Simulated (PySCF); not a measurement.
Isomers of C7H9NSi, one GFN2-xTB conformer each. Single-point energies are computed at PBE0/pcSseg-1 (PySCF, gas phase, no added dispersion term), electronic only.

| SMILES | GFN2-xTB relative energy (kcal/mol) |
| --- | --- |
| c1ccc([C@@H]2C[SiH2]2)nc1 | 10.2 |
| c1cc([SiH]2CC2)ccn1 | 26.3 |
| CC#C[SiH2]n1cccc1 | 0.0 |
| N#CC1=C[SiH2][C@H]2C[C@@H]1C2 | 22.6 |
| [H]/N=C\C#CC1=C[SiH2][C@H]1C | 68.1 |
| C#CC[Si@H]1C[C@@H](C#N)C1 | 62.2 |
| C#C[Si@]1(C)C[C@H](C#N)C1 | 66.9 |

Conformers: `[cH:1]1[cH:2][cH:3][c:4]([C@@H:5]2[CH2:6][SiH2:7]2)[n:8][cH:9]1` with C3–C4–C5–C6 -151°; `[cH:1]1[cH:2][c:3]([SiH:4]2[CH2:5][CH2:6]2)[cH:7][cH:8][n:9]1` with C2–C3–Si4–C5 153°; `[CH3:1][C:2]#[C:3][SiH2:4][n:5]1[cH:6][cH:7][cH:8][cH:9]1` with C3–Si4–N5–C6 123°; `[CH:1]#[C:2][CH2:3][Si@H:4]1[CH2:5][C@@H:6]([C:7]#[N:8])[CH2:9]1` with C2–C3–Si4–C5 82°, C3–Si4–C5–C6 122°, Si4–C5–C6–C7 -131°, C5–C6–C9–Si4 11°, C3–Si4–C9–C6 -124°.

Question: What does PBE0/pcSseg-1 give for the same structures?

Answer: 
| SMILES | PBE0/pcSseg-1 E (Eh) | PBE0/pcSseg-1 (kcal/mol) | GFN2-xTB (kcal/mol) | point group |
| --- | --- | --- | --- | --- |
| c1ccc([C@@H]2C[SiH2]2)nc1 | -615.80184 | 0.0 | 10.2 | C1 |
| c1cc([SiH]2CC2)ccn1 | -615.80117 | 0.4 | 26.3 | Cs |
| CC#C[SiH2]n1cccc1 | -615.79836 | 2.2 | 0.0 | C1 |
| N#CC1=C[SiH2][C@H]2C[C@@H]1C2 | -615.78215 | 12.4 | 22.6 | Cs |
| C#C[Si@]1(C)C[C@H](C#N)C1 | -615.76342 | 24.1 | 66.9 | Cs |
| C#CC[Si@H]1C[C@@H](C#N)C1 | -615.74217 | 37.4 | 62.2 | C1 |
| [H]/N=C\C#CC1=C[SiH2][C@H]1C | -615.71233 | 56.2 | 68.1 | C1 |

GFN2-xTB puts CC#C[SiH2]n1cccc1 lowest instead; measured from each level's own lowest isomer, the values differ by up to 42.8 kcal/mol (C#C[Si@]1(C)C[C@H](C#N)C1: 66.9 against 24.1). As drawn, the lowest has an aromatic ring and a three-membered ring, which the highest lacks; the highest has a four-membered ring, a C≡C bond and a C=N bond, which the lowest lacks. Neighbours under 2.5 kcal/mol apart (c1ccc([C@@H]2C[SiH2]2)nc1 and c1cc([SiH]2CC2)ccn1; c1cc([SiH]2CC2)ccn1 and CC#C[SiH2]n1cccc1) can change places with a better method, another conformer or zero-point energy.

Question: Which frontier levels, dipoles and rotational constants go with these structures?

Answer: 
```
                       SMILES  HOMO (eV, PBE0/pcSseg-1)  LUMO (eV)  dipole (D)       A, B, C (MHz)
    c1ccc([C@@H]2C[SiH2]2)nc1                     -6.32      -0.71        1.24  3596, 897.7, 813.5
          c1cc([SiH]2CC2)ccn1                     -6.82      -1.29        1.98  3842, 822.0, 716.1
            CC#C[SiH2]n1cccc1                     -6.07      -0.20        2.68  2929, 698.9, 616.9
N#CC1=C[SiH2][C@H]2C[C@@H]1C2                     -7.83      -1.77        4.31   2637, 1135, 912.9
    C#C[Si@]1(C)C[C@H](C#N)C1                     -8.11      -0.53        4.79  2068, 961.7, 752.9
    C#CC[Si@H]1C[C@@H](C#N)C1                     -7.70      -0.08        3.91  3370, 651.3, 624.1
 [H]/N=C\C#CC1=C[SiH2][C@H]1C                     -7.21      -2.11        2.94  3676, 588.0, 520.5
```

Timing: 7 timed runs behind this (PBE0/pcSseg-1 NMR shielding; inputs of 18 atoms) took 48 s to 2.1 min of wall time each (median 73 s), on one thread of various Arm Neoverse and Intel Xeon processors. The hosts were shared with other jobs.
